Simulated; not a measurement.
Input (LC-wPBE/def2-TZVPD):

Input:
```yaml
crystal:
  periodic: [false, false, false]
  atoms:
    - {symbol: C, position_ang: [-2.28924103, 0.17293910, -0.79397812]}
    - {symbol: C, position_ang: [-1.13101353, 0.10602049, -0.04874590]}
    - {symbol: C, position_ang: [0.17357968, 0.47972573, -0.37752851]}
    - {symbol: Cl, position_ang: [1.51621046, -0.31874010, 0.58236746]}
    - {symbol: H, position_ang: [-2.28557858, 0.50528537, -1.82785117]}
    - {symbol: H, position_ang: [-3.25641829, 0.04520633, -0.32266307]}
    - {symbol: H, position_ang: [-1.25035997, -0.23427618, 0.98171423]}
    - {symbol: H, position_ang: [0.49682817, 0.55025431, -1.40993166]}
basis:
  gaussian:
    orbitals: def2-TZVPD
hamiltonian:
  xc: {name: LC-wPBE}
total_charge: -1
output: {forces: true}
```

End of the output:

```
mean field evaluation 8: about -15693.6286 eV, gradient 2.0e-1 eV
mean field evaluation 16: about -15693.5947 eV, gradient 1.1e-3 eV
mean field -15693.59473016 eV, -576.7289688327 hartree, gradient 2.6e-5 eV, S^2 0.000000; 0 other end points of the search recorded, 0 dependent functions left out
the calculation of the forces begins
reference -15693.59473016 eV, -576.7289688330 hartree; 20, 20 occupied and 173, 173 virtual orbitals, 1006 factors
Total energy: -15693.59473016 eV, -576.7289688330 hartree
Atom 0 at    -2.289241     0.172939    -0.793978 Å, force     0.402110     0.059218     0.233849 eV/Å
Atom 1 at    -1.131014     0.106020    -0.048746 Å, force    -0.188032     0.104300    -0.201360 eV/Å
Atom 2 at     0.173580     0.479726    -0.377529 Å, force     0.346259    -0.468366     0.279570 eV/Å
Atom 3 at     1.516210    -0.318740     0.582367 Å, force    -0.586609     0.346248    -0.345253 eV/Å
Atom 4 at    -2.285579     0.505285    -1.827851 Å, force     0.029878     0.018895    -0.009756 eV/Å
Atom 5 at    -3.256418     0.045206    -0.322663 Å, force    -0.001592    -0.077130     0.033681 eV/Å
Atom 6 at    -1.250360    -0.234276     0.981714 Å, force    -0.005932    -0.008447    -0.009976 eV/Å
Atom 7 at     0.496828     0.550254    -1.409932 Å, force     0.003918     0.025282     0.019243 eV/Å
Dipole moment:     0.297657    -0.168934     0.124600 e Å
```

It need not be the lowest isomer of its formula. Whether it binds its extra electron was not tested at this geometry.
